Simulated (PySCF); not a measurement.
Species: C₇H₈O₂.
Atom-mapped SMILES: `[CH2:1]=[CH:2]/[CH:3]=[CH:4]/[CH:5]=[CH:6]/[O:7][CH:8]=[O:9]` (hydrogens: H10, H11 on C1; H12 on C2; H13 on C3; H14 on C4; H15 on C5; H16 on C6; H17 on C8)

Cartesian coordinates in Å at the GFN2-xTB level; atoms count from 1:
```xyz
17
C7H8O2 angstrom
C     -1.1220    2.3258   -3.4043
C     -0.2748    1.6908   -2.5960
C     -0.6889    0.9071   -1.4642
C      0.1648    0.2653   -0.6467
C     -0.2551   -0.5140    0.4800
C      0.6016   -1.1483    1.2850
O      0.1489   -1.8859    2.3565
C      1.0384   -2.4993    3.1294
O      2.2271   -2.4897    3.0048
H     -2.1877    2.2842   -3.2481
H     -0.7828    2.9060   -4.2448
H      0.7914    1.7478   -2.7735
H     -1.7539    0.8460   -1.2810
H      1.2301    0.3248   -0.8275
H     -1.3153   -0.5849    0.6783
H      1.6763   -1.1301    1.1587
H      0.4949   -3.0337    3.9256
```

Computed, not measured: PySCF, TDDFT PBE0/def2-SVPD, vertical, gas phase, core orbitals frozen in the response.

Frontier orbitals with the atoms that hold most of them (Löwdin shares over 4%, at most four atoms; ? is withheld):

| orbital | ε (eV) | atoms |
| --- | --- | --- |
| HOMO-3 | -9.94 | C3 22%, C4 19%, C2 16%, O9 8% |
| HOMO-2 | -8.72 | O9 68%, C8 13%, O7 8%, H17 7% |
| HOMO-1 | -8.43 | ? |
| HOMO | -6.29 | C1 17%, C3 16%, C6 15%, C4 15% |
| LUMO | ? | ? |
| LUMO+1 | -0.19 | C8 30%, O9 23%, O7 14%, C1 7% |
| LUMO+2 | 0.93 | O7 14%, H15 12%, H13 12%, C8 10% |

Q: Give the leading atoms of the HOMO-1.

A: C2 (bonded to 2 C and H) 20%; C5 (bonded to 2 C and H) 18%; C1 (bonded to C and 2 H) 17%; C6 (bonded to C, O and H) 10%.

Q: Which atoms hold the LUMO, and with what shares?

A: C6 (bonded to C, O and H) 15%; C1 (bonded to C and 2 H) 15%; C3 (bonded to 2 C and H) 14%; C4 (bonded to 2 C and H) 12%.

Q: What is the LUMO energy, and the HOMO–LUMO gap?

A: ε(LUMO) = -1.72 eV; the gap is 4.57 eV (0.1680 hartree).

Q: The HOMO–LUMO gap is 4.57 eV. Where does the response calculation put the lowest singlet, and from which orbitals?

A: S1 is at 4.45 eV (f = 1.240), 0.12 eV below the gap, made of HOMO→LUMO (96%). 

Q: One configuration dominates each of S1 and S2. Which, and how do the shares of the two leading atoms of either orbital change from the occupied to the empty one?

A: 
- S1 (4.45 eV, f 1.240), HOMO→LUMO (96%): C1 17% → 15%, C3 16% → 14%, C6 15% → 15%
- S2 (5.44 eV, f 0.083), HOMO→LUMO+1 (82%): C1 17% → 7%, C3 16% → at most 7%, C8 at most 15% → 30%, O9 at most 15% → 23%

One conformer stands for the species.

Time and hardware: the TDDFT PBE0/def2-SVPD run behind this (17 atoms in its input) took 51 s on one thread of Intel Xeon Platinum 8488C, with a peak memory of 0.99 GiB. The host was shared, so the time is rough.
